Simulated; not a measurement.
All-electron atom: Cm+ in [Xe] 4f14 5d10 5f9 6p6 7s2 (not the ground configuration). Method: scalar-relativistic Kohn-Sham, r2SCAN, spin-polarised, spherical densities, finite nucleus; open shells are filled with parallel spins first (spin-orbit coupling, left out, can overturn this in heavy ions); meta-GGA in the generalised Kohn-Sham scheme; Fermi nuclear charge, rms radius 5.8153 fm; computed with a radial shooting solver on a logarithmic mesh with Libxc functionals.

Local quantities along the radius. ELF = 1/(1 + alpha^2) is the electron localisation function; alpha = (tau - tau_W)/tau_unif compares the Pauli kinetic energy density with that of the uniform gas (summed over spins); s = |grad rho|/(2 (3 pi^2)^(1/3) rho^(4/3)) is the reduced gradient; -r V(r) is the screened charge that the Kohn-Sham potential of spin up presents (atomic units); r v_xc is r times the local exchange-correlation potential of spin up (hartree bohr, multiplicative part alone). tau is taken from the large components.

| r (bohr) | ELF | alpha | s | -r V(r) | r v_xc |
|---|---|---|---|---|---|
| 0.0005249 | 1.000 | 0.01575 | 1.320 | 95.71 | -0.1424 |
| 0.0007229 | 1.000 | 0.01764 | 1.107 | 95.57 | -0.1631 |
| 0.0009876 | 1.000 | 0.02030 | 0.9469 | 95.38 | -0.1908 |
| 0.00136 | 0.999 | 0.02437 | 0.8254 | 95.12 | -0.2278 |
| 0.001858 | 0.999 | 0.03059 | 0.7425 | 94.77 | -0.2728 |
| 0.002559 | 0.998 | 0.04124 | 0.6896 | 94.28 | -0.3288 |
| 0.003524 | 0.996 | 0.06059 | 0.6664 | 93.63 | -0.3940 |
| 0.004814 | 0.990 | 0.09804 | 0.6714 | 92.78 | -0.4656 |
| 0.006629 | 0.967 | 0.1834 | 0.7028 | 91.63 | -0.5475 |
| 0.009056 | 0.871 | 0.3850 | 0.7449 | 90.18 | -0.6256 |
| 0.01247 | 0.577 | 0.8560 | 0.7347 | 88.13 | -0.5821 |
| 0.01704 | 0.343 | 1.384 | 0.5531 | 85.66 | -0.6123 |
| 0.02346 | 0.446 | 1.114 | 0.3149 | 82.53 | -0.7478 |
| 0.03231 | 0.702 | 0.6517 | 0.3052 | 78.69 | -0.9873 |
| 0.04415 | 0.714 | 0.6335 | 0.4262 | 73.99 | -1.085 |
| 0.06079 | 0.420 | 1.175 | 0.4481 | 68.16 | -1.025 |
| 0.08305 | 0.429 | 1.154 | 0.2188 | 61.72 | -1.177 |
| 0.1144 | 0.699 | 0.6564 | 0.2866 | 54.41 | -1.525 |
| 0.1575 | 0.470 | 1.063 | 0.4516 | 46.16 | -1.358 |
| 0.2152 | 0.395 | 1.238 | 0.1746 | 38.02 | -1.467 |
| 0.2963 | 0.716 | 0.6292 | 0.2930 | 30.02 | -1.875 |
| 0.4048 | 0.456 | 1.093 | 0.5564 | 22.64 | -1.474 |
| 0.5575 | 0.407 | 1.207 | 0.2770 | 16.50 | -1.462 |
| 0.7678 | 0.649 | 0.7353 | 0.4029 | 11.51 | -1.722 |
| 1.049 | 0.406 | 1.211 | 0.5604 | 7.614 | -1.512 |
| 1.444 | 0.400 | 1.224 | 0.5814 | 5.024 | -1.401 |
| 1.973 | 0.358 | 1.339 | 0.8725 | 3.350 | -1.137 |
| 2.718 | 0.172 | 2.193 | 1.107 | 2.332 | -0.8446 |
| 3.713 | 0.446 | 1.115 | 1.268 | 2.041 | -0.8945 |
| 5.113 | 0.857 | 0.4080 | 2.705 | 1.663 | -0.6410 |
| 7.041 | 0.873 | 0.3806 | 8.328 | 0.8611 | 0.1401 |
| 9.619 | 0.346 | 1.375 | 37.30 | -0.4680 | 1.468 |

On this mesh the ELF has minima near r = 0.017, 0.071, 0.18, 0.48, 1.2, 2.7 bohr, which separate the shells, and maxima near 0.038 (0.75), 0.11 (0.70), 0.30 (0.72), 0.77 (0.65), 1.7 (0.42), 6.0 (0.90).

Timing: the run behind this took 0.32 s on one thread (processor not recorded).
